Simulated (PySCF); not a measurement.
Assignment exercise: C₅H₁₂O₂Si₂

Bonds (- single, = double, # triple, : aromatic): O1=C2, C2-C3, C3=C4, C4-O5, O5-Si6, C2-C7, C7-C8, C8-Si9. C3 carries H10; C4 carries H11; Si6 carries H12, H13, H14; C7 carries H15, H16; C8 carries H17, H18; Si9 carries H19, H20, H21. Stereochemistry as in O=C(/C=C/O[SiH3])CC[SiH3].

Computed data (PySCF 2.14): GFN2-xTB structure, shielding tensors at PBE0/pcSseg-1 (GIAO). Single conformer, no relativistic terms, no solvent, equivalent nuclei averaged.

Chemical shifts δ = σref − σ; ¹³C, ¹H vs TMS, all at this level.

**Question.** Assign these signals to the numbered atoms. ¹³C{¹H} NMR (computed): δ 207.3, 167.0, 116.5, 42.7, 4.7.

**Answer.** 
207.3 → C2, ketone carbonyl carbon: the double bond to the heteroatom, with no lone-pair donor beside it, deshields it most
167.0 → C4, alkene carbon bearing oxygen: an sp2 carbon further deshielded by the attached heteroatom
116.5 → C3, β carbon of an enol-ether or enamine type C=C
42.7 → C7, sp3 CH2 α to a carbonyl: α to the electron-withdrawing carbonyl group
4.7 → C8, sp3 CH2 bonded to Si: an electropositive neighbour leaves it electron-rich and shielded

**Question.** Assign these signals to the numbered atoms. ¹H NMR (600 MHz, computed): δ 7.93 (d, 1H), 5.93 (d, 1H), 5.10 (s, 3H), 4.13 (t, 3H), 2.62 (t, 2H), 0.71 (m, 2H).

**Answer.** 
7.93 → H11, hydrogen on an alkene carbon bearing oxygen: a vinylic proton, deshielded by the sp2 carbon and the C=C anisotropy
5.93 → H10, hydrogen on a β carbon of an enol-ether or enamine type C=C: olefinic region
5.10 → H12/H13/H14, hydrogen on a silicon bonded to O
4.13 → H19/H20/H21, hydrogen on a silicon bonded to C
2.62 → H15/H16, hydrogen on an sp3 CH2 α to a carbonyl: α to C=O
0.71 → H17/H18, hydrogen on an sp3 CH2 bonded to Si: an electropositive neighbour shields it, as in TMS itself

Shifts are as computed. Against solution values, carbons near 30 ppm lie about +3 ppm off and those near 130 ppm about +5 ppm. Of 1309 compounds with measured shifts, 239 miss one by over three times the rms of a fit or turn the order of signals round; such compounds aren't used in these exercises. No couplings were computed; multiplicities are counted from neighbouring protons, with m where these are inequivalent, close in shift, in a saturated or five-membered ring or joined by F or P, and br s for small geminal =CH2 splittings.

The PBE0/pcSseg-1 NMR shielding run behind this (21 atoms in its input) took 48 s (wall time) on one thread of Arm Neoverse V2, with a peak memory of 1.2 GiB. The host was shared with other jobs.
